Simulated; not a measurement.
Consider the isomerisation: `B/C(O)=C/C` → `BCC1CO1`.

Program: an electronic-structure code. Geometries: PBE0-D4/def2-TZVP. ΔE: electronic, gas phase. CBS: MP2 limit from def2 TZ/QZ plus the TZ coupled-cluster correction, frozen cores. DFT in def2-TZVPP. B3LYP here is the variant with VWN-RPA as its local correlation; programs differ in this. Each species was taken in one conformer, which may not be the lowest.

`B/C(O)=C/C`:

```xyz
12

B    -1.864    0.429   -0.710
C    -0.388    0.101   -0.524
O     0.459   -0.055   -1.590
C     0.116   -0.046    0.721
C     1.525   -0.365    1.052
H    -2.565    0.556    0.247
H    -2.324    0.560   -1.812
H    -0.048    0.080   -2.394
H    -0.585    0.085    1.537
H     2.136   -0.468    0.157
H     1.957    0.416    1.687
H     1.583   -1.295    1.628
```

`BCC1CO1`:

Z-matrix (Å, degrees):
```
C
C 1 1.499
B 1 1.554 2 116.6
H 1 1.107 2 109.0 3 -115.4
H 1 1.095 2 110.8 3 130.2
O 2 1.420 1 115.9 3 -81.5
C 2 1.459 1 122.8 3 -150.0
H 2 1.090 1 115.3 3 54.4
H 3 1.197 1 120.0 2 164.7
H 3 1.198 1 121.0 2 -19.2
H 7 1.088 2 119.1 1 -0.9
H 7 1.087 2 120.2 1 -154.0
```

```csv
level,ΔE (kJ/mol)
ωB97M-V,91.2
PBE,97.1
r2SCAN,97.0
B3LYP,106.0
HF/def2-TZVPP,94.8
CCSD(T)/def2-TZVPP,94.0
HF/CBS(def2),94.9
MP2/CBS(def2),92.4
```

Q: What does CCSD(T)/CBS give? (An estimate is asked.)

A: The calculation gave: +96.8 kJ/mol. The listed levels differ from it by -5.6, 0.3, 0.2, 9.2, -2.0, -2.8, -1.9, -4.4 kJ/mol.

Largest T1 diagnostic among the species: 0.012.

From PBE to PBE0 (25 % exact exchange), in def2-TZVPP and without D4, ΔE moves by −7.4 kJ/mol.

CCSD(T)/CBS has its own doubt, a few kJ/mol and more with outer-core shells, so smaller differences from it don't rank the levels.

Wall times of runs on species here (12 atoms): PBE0-D4/def2-TZVPP single point (2 runs), 2.6 to 2.7 s each; wB97M-V/def2-TZVPP single point (2 runs), 11 s each; PBE0-D4/def2-TZVP relaxation (2 runs), 28 to 96 s each; CCSD(T)/def2-TZVPP single point (2 runs), 2.5 to 2.7 min each. They ran on 4 threads of Arm Neoverse V1. The hosts were shared with other jobs. The program was a development build.
